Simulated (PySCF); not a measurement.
C₄H₈AsNSi.
Bonds: As1–Si2, Si2–N3, N3–C4 (aromatic), C4–C5 (aromatic), C5–C6 (aromatic), C6–C7 (aromatic), N3–C7 (aromatic). Hydrogens: H8, H9 on As1; H10, H11 on Si2; H12 on C4; H13 on C5; H14 on C6; H15 on C7.

Computed with PySCF at PBE0/pcSseg-1 and PBE0/def2-SVPD, non-relativistic, on one gas-phase PBE0-D3(BJ)/def2-SVP geometry that isn't relaxed in the solvent. The solvent is an IEF-PCM continuum (cavity from Bondi-type radii × 1.2). Specific hydrogen bonds and non-electrostatic terms are outside this model. Spin–orbit coupling is left out although an atom past zinc is present.

Gas phase at PBE0/pcSseg-1: HOMO -6.26 eV, LUMO -0.04 eV, dipole 1.53 D.

What does the continuum do to the energy, the frontier levels and the dipole at PBE0/pcSseg-1 in dichloromethane and acetone?

| solvent | ε | E(solvent) − E(gas) (kcal/mol) | polarisation term (kcal/mol) | distortion of the solute (kcal/mol) | HOMO (eV) | LUMO (eV) | dipole (D) |
| --- | --- | --- | --- | --- | --- | --- | --- |
| dichloromethane | 8.93 | -3.57 | -4.04 | 0.47 | -6.35 | 0.15 | 2.18 |
| acetone | 20.49 | -4.04 | -4.64 | 0.60 | -6.37 | 0.16 | 2.27 |

Polarisation term: ½ Σ q·V over the induced surface charges. Distortion: the rise of the solute's own energy as its density leaves the gas-phase optimum. From dichloromethane to acetone the lowering changes by a factor 1.13, Onsager's factor (ε − 1)/(2ε + 1) by 1.10 and ε itself by 2.3.

Which radius a makes the point-dipole formula ΔE = −[(ε − 1)/(2ε + 1)]·μ²/a³ give the value in acetone, with the gas-phase dipole?

μ = 0.603 au and |ΔE| = 0.00643 Eh give a = 1.57 Å; the farthest nucleus lies 4.05 Å from the centroid of the nuclei, so such a sphere wouldn't even hold the nuclei. The formula assumes a rigid point dipole at the centre of a sphere.

Which ESP-fitted charges (PBE0/pcSseg-1) respond most in acetone (means over atoms taken as equivalent)?

```json
{"atoms": "Si2", "environment": "SiH2 silicon", "gas (e)": "+0.425", "solvent (e)": "+0.488", "change": "+0.063"}
{"atoms": "As1", "environment": "arsenic bonded to Si and 2 H", "gas (e)": "-0.178", "solvent (e)": "-0.237", "change": "-0.059"}
{"atoms": "C5/C6", "environment": "aromatic CH carbon", "gas (e)": "-0.208", "solvent (e)": "-0.238", "change": "-0.030"}
{"atoms": "N3", "environment": "pyrrole-type nitrogen", "gas (e)": "+0.037", "solvent (e)": "+0.009", "change": "-0.028"}
{"atoms": "H8/H9", "environment": "hydrogen on arsenic", "gas (e)": "+0.052", "solvent (e)": "+0.075", "change": "+0.023"}
{"atoms": "H12/H15", "environment": "aromatic hydrogen", "gas (e)": "+0.178", "solvent (e)": "+0.198", "change": "+0.020"}
```

How do the nuclear quadrupole coupling constants eQVzz/h respond in acetone?

```json
{"nucleus": "75As at As1", "Q (barn)": "0.314", "gas (MHz)": "-145.89", "solvent (MHz)": "-144.12", "η gas": "0.43", "η solvent": "0.38"}
{"nucleus": "14N at N3", "Q (barn)": "0.02044", "gas (MHz)": "-2.10", "solvent (MHz)": "-1.97", "η gas": "0.64", "η solvent": "0.76"}
```

Gas phase at PBE0/def2-SVPD: HOMO -6.29 eV, LUMO -0.18 eV, dipole 1.41 D.

What does the continuum do to the energy, the frontier levels and the dipole at PBE0/def2-SVPD in acetone?

```tsv
solvent	ε	E(solvent) − E(gas) (kcal/mol)	polarisation term (kcal/mol)	distortion of the solute (kcal/mol)	HOMO (eV)	LUMO (eV)	dipole (D)
acetone	20.49	-3.56	-4.16	0.60	-6.37	-0.02	2.13
```

How does the static polarisability (PBE0/def2-SVPD, frozen core, with the continuum's full static response) change?

```
 medium  isotropic (au)  principal values (au)  ⟨r²⟩ of the electrons (bohr²)
    gas           113.2     97.5, 104.0, 138.0                         1692.1
acetone           160.7    143.2, 154.6, 184.2                         1692.2
```

The isotropic value in acetone is 1.42 times the gas-phase one; no cavity-field correction is applied. ⟨r²⟩ is taken about the centre of nuclear charge.

Shape of the structure used: `[AsH2:1][SiH2:2][n:3]1[cH:4][cH:5][cH:6][cH:7]1`: As1–Si2–N3–C4 86°, H–As1–Si2–N3 167°, H–As1–Si2–N3 74°.

Wall-clock times with 15 atoms in the input: PBE0/pcSseg-1 NMR shielding (3 runs), 28 to 30 s each; TDDFT PBE0/def2-SVPD (2 runs), 38 s to 2.6 min each. They ran on one thread of Arm Neoverse V1. The times give a sense of scale, and aren't a controlled comparison. The hosts were shared with other jobs, which can slow a run.
